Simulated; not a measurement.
Question: Species: the fermium ion Fm85+. Configuration: [Ne] 3s2 3p3. Method: scalar-relativistic Kohn-Sham, r2SCAN, spin-polarised, spherical densities, finite nucleus; open shells are filled with parallel spins first (spin-orbit coupling, left out, can overturn this in heavy ions); meta-GGA in the generalised Kohn-Sham scheme; Fermi nuclear charge, rms radius 5.89 fm (estimated from 0.836 A^(1/3) + 0.57 fm); computed with a radial shooting solver on a logarithmic mesh with Libxc functionals. Some entries of the table are withheld. Estimate them.

| orbital | occ. | eigenvalue (hartree) | <r^2> (bohr^2) |
|---|---|---|---|
| 1s up | 1 | -5556.358 | 0.0002048 |
| 1s down | 1 | -5555.379 | 0.0002047 |
| 2s up | 1 | -1314.587 | 0.002968 |
| 2s down | 1 | -1314.172 | 0.002967 |
| 2p up | 3 | (1) | 0.002765 |
| 2p down | 3 | (2) | 0.002764 |
| 3s up | 1 | -525.8081 | (3) |
| 3s down | 1 | -523.1376 | (4) |
| 3p up | 3 | -468.8981 | 0.01835 |
| 3p down | 0 | -466.2711 | 0.01838 |

Answer: 
(1) 2p up eigenvalue (hartree): -1116.141
(2) 2p down eigenvalue (hartree): -1115.376
(3) 3s up <r^2> (bohr^2): 0.01720
(4) 3s down <r^2> (bohr^2): 0.01722

Run time: the run behind this took 0.1 s on one thread (processor not recorded).
